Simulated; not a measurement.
Reactions of BClF₃HSi, SMILES `F[Si](F)(F)BCl`.

Gas-phase electronic energies from the program, PBE0-D4/def2-TZVP geometries. CBS: MP2 limit from def2 TZ/QZ plus the TZ coupled-cluster correction, frozen cores. This one scheme is used for every species, atoms too. DFT in def2-TZVPP. Open shells (•) are unrestricted, without spin–orbit coupling. Spin–orbit coupling would lower the free atoms: a little for B, Cl, F, Si. Elements past krypton have def2 core potentials. For Br, Sb outer-core shells are correlated without core-valence functions, so the limit isn't a true one: a few kJ/mol of doubt a bond, and 10 to 20 or more in all where bonds break to atoms. Scalar relativity is left out up to krypton. Each species was taken in one conformer, which may not be the lowest.

| reaction | CCSD(T)/CBS(def2) (eV) |
| --- | --- |
| `F[Si](F)(F)BCl` + `BC(C)C` → `CC(C)BCl` + `B[Si](F)(F)F` | ? |
| `F[Si](F)(F)BCl` + `CCO[SiH3]` → `CCOBCl` + `F[Si](F)(F)[SiH3]` | -0.82 |
| `F[Si](F)(F)BCl` + CH₃OH → `COBCl` + `F[SiH](F)F` | -1.82 |
| `F[Si](F)(F)BCl` + CH₃SH → `CS[Si](F)(F)F` + `BCl` | -0.87 |
| `F[Si](F)(F)BCl` + HBr → `F[Si](F)(F)Br` + `BCl` | ? |
| `F[Si](F)(F)BCl` + H₂ → `B[Si](F)(F)F` + HCl | 0.79 |
| `F[Si](F)(F)BCl` → B• + Cl• + 3 F• + H• + Si• | ? |
| `F[Si](F)(F)BCl` + `O[SiH](O)O` → `O[SiH](O)O[Si](F)(F)F` + `BCl` | -1.66 |
| `F[Si](F)(F)BCl` + `[CH3][SbH2]` → `Cl[BH][SbH2]` + `C[Si](F)(F)F` | -0.80 |
| `F[Si](F)(F)BCl` + H₂ → `BCl` + `F[SiH](F)F` | -0.49 |

Task: Fill in the missing values. (An estimate is asked.)

Result: the program gave: `F[Si](F)(F)BCl` + `BC(C)C` → `CC(C)BCl` + `B[Si](F)(F)F`: -0.12 eV; `F[Si](F)(F)BCl` + HBr → `F[Si](F)(F)Br` + `BCl`: -1.14 eV; `F[Si](F)(F)BCl` → B• + Cl• + 3 F• + H• + Si•: +29.90 eV.

Largest T1 diagnostic: 0.015, for `Cl[BH][SbH2]`.

Wall-clock times of runs on species here (2 to 13 atoms): PBE0-D4/def2-TZVPP single point (22 runs), 0.05 to 6 s each on 2 to 4 threads, plus one NVIDIA H100 GPU for one of the runs; PBE0-D4/def2-TZVP vibrational analysis (22 runs), 0.15 s to 5.3 min each on 2 to 4 threads, plus one NVIDIA H100 GPU for one of the runs. They ran on various AMD EPYC, Arm Neoverse and Intel Xeon processors (where recorded). Some hosts and some GPUs were shared with other jobs. The program was a development build.
